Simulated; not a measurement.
Someone meant to run the program with CCSD/STO-3G on C4H6O3, triplet, at a GFN2-xTB geometry (a higher spin typed on purpose: for a closed-shell molecule this is an excited state).

Here is a job for the program.
Input:
```yaml
crystal:
  periodic: [false, false, false]
  atoms:
    - {symbol: C, position_ang: [2.21947201, -0.19953987, 0.33036677]}
    - {symbol: C, position_ang: [0.97134687, -0.28221765, -0.55619897]}
    - {symbol: C, position_ang: [-0.00492424, -1.40131189, -0.11798251]}
    - {symbol: O, position_ang: [-1.20818179, -0.77009696, 0.13418722]}
    - {symbol: C, position_ang: [-0.88937973, 0.61817150, 0.36212001]}
    - {symbol: O, position_ang: [-1.84941961, 1.47137975, 0.40200876]}
    - {symbol: O, position_ang: [0.20631018, 0.87360744, -0.53766081]}
    - {symbol: H, position_ang: [1.91864120, -0.02521420, 1.36082909]}
    - {symbol: H, position_ang: [2.84041681, 0.62939925, 0.00313491]}
    - {symbol: H, position_ang: [2.78733203, -1.12320892, 0.26559997]}
    - {symbol: H, position_ang: [1.29776843, -0.41012903, -1.60069794]}
    - {symbol: H, position_ang: [-0.18621683, -2.15152748, -0.89864735]}
    - {symbol: H, position_ang: [0.37329888, -1.92905382, 0.77166802]}
basis:
  gaussian:
    orbitals: STO-3G
magnetization: {spin_polarized: true, initial_magnetization: 2}
correlation: {method: ccsd}
scf:
  occupations: {method: fixed}
```

Output, abridged:

```
Error: invalid value for `basis.gaussian`: such a run doesn't read scf.occupations; remove what it names
```

Task: What went wrong, and how is it mended?

Result: A plane-wave key was typed in a Gaussian-basis run. The program stops before any SCF cycle: `Error: invalid value for 'basis.gaussian': such a run doesn't read scf.occupations; remove what it names`. Mend: drop it.
```diff
 correlation: {method: ccsd}
-scf:
-  occupations: {method: fixed}
```
The mended run converges to -374.95313 Eh.
